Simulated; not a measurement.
Steps of a relaxation of `OC1(S)C[SiH2]1` with RKS PBE0-D4/def2-TZVP.

```sh
$ dft run in.yaml --threads 4 --pin off --events-out ev --progress --plain --max-ram 10444MiB
```

```yaml
crystal:
  periodic: [false, false, false]
  atoms:
    - {symbol: O, position_ang: [0.756631, 1.422943, 0.708462]}
    - {symbol: C, position_ang: [0.407587, 0.144938, 0.277455]}
    - {symbol: S, position_ang: [1.537304, -1.211887, 0.751084]}
    - {symbol: C, position_ang: [-1.071092, -0.282974, 0.450459]}
    - {symbol: Si, position_ang: [-0.557118, -0.000501, -1.342206]}
    - {symbol: H, position_ang: [0.747150, 1.400885, 1.689578]}
    - {symbol: H, position_ang: [2.594239, -0.798927, -0.005753]}
    - {symbol: H, position_ang: [-1.702623, 0.500910, 0.904473]}
    - {symbol: H, position_ang: [-1.284319, -1.298219, 0.826927]}
    - {symbol: H, position_ang: [-1.050959, 1.241131, -2.011106]}
    - {symbol: H, position_ang: [-0.311398, -1.175196, -2.228772]}
basis:
  gaussian: {orbitals: def2-TZVP}
hamiltonian: {xc: pbe0, dispersion: d4}
relax: {f_tol: 0.005, max_steps: 150}
```

Positions (Å) and forces (eV/Å) along the path, 10 of 10 steps:

```xyz
11
step=1 energy=-22920.9731 eV
O     0.757    1.423    0.708   -0.109   -0.412    0.781
C     0.408    0.145    0.277   -0.029   -0.323   -0.357
S     1.537   -1.212    0.751    0.022    0.681   -0.462
C    -1.071   -0.283    0.450   -0.158    0.048    0.008
Si   -0.557   -0.001   -1.342    0.044   -0.074    0.527
H     0.747    1.401    1.690    0.041    0.110   -0.689
H     2.594   -0.799   -0.006   -0.383   -0.181    0.297
H    -1.703    0.501    0.904    0.324   -0.413   -0.238
H    -1.284   -1.298    0.827    0.159    0.567   -0.173
H    -1.051    1.241   -2.011    0.124   -0.254    0.134
H    -0.311   -1.175   -2.229   -0.034    0.250    0.171
11
step=2 energy=-22921.0206 eV
O     0.746    1.413    0.719   -0.009   -0.115    0.224
C     0.403    0.145    0.265    0.040   -0.165   -0.111
S     1.526   -1.197    0.735   -0.069    0.309   -0.198
C    -1.070   -0.278    0.446   -0.013   -0.035   -0.121
Si   -0.561   -0.007   -1.336    0.041   -0.027    0.384
H     0.745    1.383    1.689    0.017    0.049   -0.217
H     2.582   -0.796   -0.007   -0.157   -0.062    0.104
H    -1.693    0.498    0.893    0.108   -0.110   -0.073
H    -1.268   -1.277    0.835    0.021    0.156   -0.061
H    -1.038    1.226   -2.004    0.022   -0.064    0.030
H    -0.307   -1.168   -2.217   -0.002    0.065    0.041
11
step=3 energy=-22921.0305 eV
O     0.748    1.412    0.718   -0.034    0.011   -0.009
C     0.402    0.146    0.267    0.083   -0.056   -0.014
S     1.511   -1.187    0.729   -0.020    0.023   -0.011
C    -1.069   -0.282    0.442   -0.048   -0.004   -0.023
Si   -0.555   -0.009   -1.320   -0.004    0.007    0.001
H     0.753    1.390    1.683    0.013    0.013    0.043
H     2.555   -0.798   -0.021    0.030   -0.014   -0.005
H    -1.689    0.491    0.885   -0.028    0.027    0.010
H    -1.269   -1.276    0.827    0.008   -0.011    0.035
H    -1.034    1.217   -1.989   -0.008    0.013   -0.013
H    -0.289   -1.161   -2.201    0.008   -0.009   -0.014
11
step=4 energy=-22921.0311 eV
O     0.744    1.413    0.722   -0.001    0.018    0.003
C     0.402    0.146    0.266    0.045    0.009   -0.001
S     1.512   -1.186    0.726   -0.020   -0.005    0.010
C    -1.070   -0.281    0.442   -0.024   -0.041   -0.011
Si   -0.556   -0.009   -1.321   -0.004    0.004   -0.002
H     0.754    1.387    1.687    0.006    0.002    0.005
H     2.560   -0.803   -0.022    0.004    0.004   -0.009
H    -1.692    0.494    0.882    0.004    0.010    0.001
H    -1.267   -1.274    0.834   -0.009   -0.001    0.011
H    -1.037    1.216   -1.991   -0.004    0.002   -0.003
H    -0.286   -1.161   -2.204    0.004   -0.001   -0.005
11
step=5 energy=-22921.0313 eV
O     0.742    1.415    0.723    0.004    0.006    0.004
C     0.402    0.147    0.266    0.004    0.017    0.007
S     1.511   -1.184    0.728   -0.001   -0.002   -0.005
C    -1.071   -0.282    0.441   -0.009   -0.026   -0.004
Si   -0.556   -0.009   -1.321    0.000   -0.001    0.007
H     0.757    1.388    1.689    0.003   -0.002   -0.007
H     2.558   -0.807   -0.026    0.000   -0.001    0.001
H    -1.692    0.494    0.881    0.005    0.004   -0.005
H    -1.266   -1.274    0.837   -0.007    0.005    0.001
H    -1.040    1.215   -1.992   -0.001   -0.002    0.002
H    -0.281   -1.159   -2.205    0.001    0.002    0.000
11
step=6 energy=-22921.0313 eV
O     0.741    1.416    0.724    0.001   -0.008    0.002
C     0.402    0.148    0.267   -0.016    0.019   -0.003
S     1.510   -1.184    0.727    0.003   -0.005    0.002
C    -1.072   -0.283    0.441    0.013   -0.010    0.002
Si   -0.556   -0.010   -1.321    0.003   -0.001    0.000
H     0.762    1.388    1.690    0.001   -0.003   -0.003
H     2.557   -0.808   -0.027   -0.003    0.002    0.001
H    -1.693    0.494    0.878    0.002    0.003   -0.004
H    -1.269   -1.273    0.839   -0.002    0.003    0.001
H    -1.042    1.213   -1.991    0.000   -0.001    0.001
H    -0.276   -1.157   -2.206   -0.001    0.001    0.001
11
step=7 energy=-22921.0313 eV rejected
O     0.741    1.415    0.728    0.001   -0.004   -0.002
C     0.402    0.148    0.268   -0.011    0.010    0.002
S     1.513   -1.183    0.725   -0.010   -0.006    0.002
C    -1.072   -0.283    0.441    0.004   -0.003    0.006
Si   -0.554   -0.011   -1.320   -0.006    0.001   -0.002
H     0.761    1.385    1.694    0.002   -0.001   -0.004
H     2.556   -0.805   -0.033    0.005    0.001    0.000
H    -1.692    0.498    0.873    0.002   -0.005   -0.001
H    -1.273   -1.271    0.842    0.006    0.005    0.000
H    -1.043    1.211   -1.992    0.001    0.000   -0.001
H    -0.274   -1.159   -2.204    0.005    0.001   -0.001
11
step=8 energy=-22921.0314 eV
O     0.741    1.415    0.726    0.001   -0.005    0.000
C     0.402    0.149    0.267   -0.006    0.009    0.001
S     1.510   -1.184    0.726    0.000   -0.001   -0.001
C    -1.072   -0.284    0.441    0.003   -0.001    0.003
Si   -0.555   -0.011   -1.321    0.002   -0.002   -0.002
H     0.763    1.386    1.691    0.001   -0.001    0.000
H     2.556   -0.807   -0.028    0.001    0.000    0.000
H    -1.692    0.496    0.875   -0.001    0.000   -0.002
H    -1.270   -1.273    0.841    0.000    0.001    0.000
H    -1.044    1.212   -1.991   -0.001    0.000    0.000
H    -0.274   -1.157   -2.206    0.000    0.000    0.000
11
step=9 energy=-22921.0314 eV
O     0.742    1.415    0.727    0.003    0.002    0.002
C     0.402    0.149    0.267   -0.009    0.006    0.000
S     1.509   -1.185    0.725    0.000    0.000   -0.001
C    -1.072   -0.283    0.441    0.002   -0.007   -0.001
Si   -0.555   -0.011   -1.321   -0.001    0.000   -0.001
H     0.765    1.385    1.692    0.000   -0.002    0.000
H     2.557   -0.807   -0.027    0.000    0.000    0.000
H    -1.693    0.497    0.873    0.000    0.000   -0.001
H    -1.271   -1.271    0.843    0.002    0.001    0.002
H    -1.049    1.210   -1.991    0.005    0.000    0.000
H    -0.270   -1.156   -2.207   -0.002    0.000    0.002
11
step=10 energy=-22921.0314 eV
O     0.742    1.415    0.728    0.001    0.001    0.000
C     0.401    0.150    0.267   -0.001    0.003   -0.001
S     1.509   -1.184    0.723   -0.001   -0.002    0.002
C    -1.072   -0.283    0.441    0.000    0.001    0.000
Si   -0.555   -0.011   -1.321    0.001   -0.001   -0.001
H     0.766    1.383    1.693    0.000   -0.001    0.000
H     2.556   -0.806   -0.029    0.000    0.001   -0.001
H    -1.694    0.497    0.871    0.001   -0.001    0.001
H    -1.270   -1.271    0.845    0.000    0.000   -0.001
H    -1.047    1.210   -1.992    0.000    0.000    0.001
H    -0.270   -1.157   -2.206    0.000    0.000    0.000
```

Hardware: 4 threads of an Arm Neoverse V2 on a shared host. Wall time 43 s, peak host memory 0.56 GiB.
